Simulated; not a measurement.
Results of a calculation; reference values are marked as such.
W2+, configuration [Kr] 4d10 4f14 5s1.5 5p6 5d4 6p0.5 (fractional occupations, a model configuration). Code: a radial shooting solver on a logarithmic mesh with Libxc functionals. Model: scalar-relativistic Kohn-Sham, SCAN, spin-polarised, spherical densities, finite nucleus; open shells are filled with parallel spins first (spin-orbit coupling, left out, can overturn this in heavy ions); meta-GGA in the generalised Kohn-Sham scheme; Fermi nuclear charge, rms radius 5.3658 fm.

X-ray form factor f0, the Fourier transform of the density (f0(0) = 72):

| sin(theta)/lambda (1/angstrom) | f0 (electrons) |
|---|---|
| 0.05 | 71.184 |
| 0.1 | 68.985 |
| 0.15 | 65.933 |
| 0.2 | 62.491 |
| 0.25 | 58.952 |
| 0.3 | 55.485 |
| 0.4 | 49.102 |
| 0.5 | 43.609 |
| 0.6 | 38.917 |
| 0.8 | 31.328 |
| 1 | 25.574 |
| 1.25 | 20.570 |
| 1.5 | 17.434 |
| 2 | 13.809 |

Run time: the run behind this took 0.28 s (wall time) on one thread (processor not recorded).
